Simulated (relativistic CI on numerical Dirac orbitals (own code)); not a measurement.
## Forbidden lines of Ac79+

Computed by Dirac-Coulomb-Breit CI, KLI orbitals optimised for each configuration, a model potential for QED, unscaled Slater integrals (own radial code, finite nucleus).

Configurations in the expansion (outside the closed core 1s2): 2s²2p⁶, 2s²2p⁵3s, 2s²2p⁵3p, 2s²2p⁵3d, 2s2p⁶3s, 2s2p⁶3p, 2s2p⁶3d, 2s²2p⁵4s, 2s²2p⁵4p, 2s²2p⁵4d, 2s²2p⁵4f, 2s²2p⁴3s², 2s²2p⁴3s3p, 2s²2p⁴3s3d, 2s²2p⁴3p², 2s2p⁶4s. Levels of other configurations are missing.

| λ vac (Å) | Lower | Upper | Type | A (s⁻¹) | E lower (eV) | E upper (eV) |
| --- | --- | --- | --- | --- | --- | --- |
| 0.5824 | 2s²2p⁶ ¹S0 [1] | 2s²2p⁵4f ³F2 [75] | E2 | 1.43e+13 | 0.0 | 21286.8 |
| 0.6888 | 2s²2p⁶ ¹S0 [1] | 2s²2p⁵4f ¹D2 [59] | E2 | 2.27e+13 | 0.0 | 17999.9 |
| 0.7047 | 2s²2p⁶ ¹S0 [1] | 2s2p⁶3d ¹D2 [41] | E2 | 4.49e+13 | 0.0 | 17593.2 |
| 0.7132 | 2s²2p⁶ ¹S0 [1] | 2s2p⁶3d ³D2 [39] | E2 | 1.30e+13 | 0.0 | 17383.3 |
| 0.7141 | 2s²2p⁶ ¹S0 [1] | 2s²2p⁵4p ³D2 [36] | E2 | 9.83e+12 | 0.0 | 17363.2 |
| 0.7326 | 2s²2p⁶ ¹S0 [1] | 2s²2p⁵3d ³P°2 [30] | M2 | 2.10e+11 | 0.0 | 16923.4 |
| 0.7511 | 2s²2p⁶ ¹S0 [1] | 2s²2p⁵3p ³D2 [26] | E2 | 3.76e+12 | 0.0 | 16507.5 |
| 0.9115 | 2s²2p⁶ ¹S0 [1] | 2s²2p⁵3d ¹D°2 [15] | M2 | 5.89e+11 | 0.0 | 13602.0 |
| 0.9394 | 2s²2p⁶ ¹S0 [1] | 2s²2p⁵3p ³P2 [8] | E2 | 2.97e+12 | 0.0 | 13198.2 |
| 1.0116 | 2s²2p⁶ ¹S0 [1] | 2s²2p⁵3p ³D2 [5] | E2 | 2.90e+12 | 0.0 | 12256.6 |
| 1.0116 | 2s²2p⁶ ¹S0 [1] | 2s²2p⁵3p ³P1 [4] | M1 | 2.36e+11 | 0.0 | 12255.9 |
| 3.6674 | 2s²2p⁵3p ³P1 [4] | 2s²2p⁵3p ³P0 [21] | M1 | 3.18e+11 | 12255.9 | 15636.7 |
| 3.7178 | 2s²2p⁵3d ³F°4 [14] | 2s²2p⁵3d ³F°3 [31] | M1 | 2.03e+11 | 13592.0 | 16926.9 |
| 3.7318 | 2s²2p⁵3d ³F°3 [11] | 2s²2p⁵3d ³F°2 [28] | M1 | 2.21e+11 | 13393.1 | 16715.5 |
| 3.7329 | 2s²2p⁵3d ¹D°2 [15] | 2s²2p⁵3d ³P°2 [30] | M1 | 1.22e+11 | 13602.0 | 16923.4 |
| 3.7430 | 2s²2p⁵3d ³D°3 [16] | 2s²2p⁵3d ³F°3 [31] | M1 | 8.70e+10 | 13614.4 | 16926.9 |
| 3.7436 | 2s²2p⁵3p ³D2 [5] | 2s²2p⁵3p ³D1 [20] | M1 | 2.60e+11 | 12256.6 | 15568.4 |
| 3.7454 | 2s²2p⁵3s ¹P°1 [3] | 2s²2p⁵3s ³P°0 [18] | M1 | 3.13e+11 | 12064.3 | 15374.6 |
| 3.7469 | 2s²2p⁵3d ³D°3 [16] | 2s²2p⁵3d ³P°2 [30] | M1 | 9.71e+10 | 13614.4 | 16923.4 |
| 3.7867 | 2s²2p⁵3d ¹P°1 [17] | 2s²2p⁵3d ³P°2 [30] | M1 | 9.16e+10 | 13649.2 | 16923.4 |

Terms are leading LS components. Brackets give the number of a level in order of energy, since labels repeat. The list gives strong lines, with weight on those to low levels, among the lowest 77 of 231 levels, so that lines to higher ones, which can be the strongest, are missing. Levels whose partners in the same complex of configurations lie outside the list can be far off, and so can their lines. Rates are taken at the computed energies, electric ones in the length gauge.

At this charge energies of transitions that change n are usually good to better than 1 %, and those within a shell (Δn = 0) to a few per cent.

LS names give the leading component of a level, which can be under half, so a name can repeat, a term be missing and a line seem to break the LS rules.

Cost: the calculation behind this needed 1.1 s on one thread (processor not recorded).
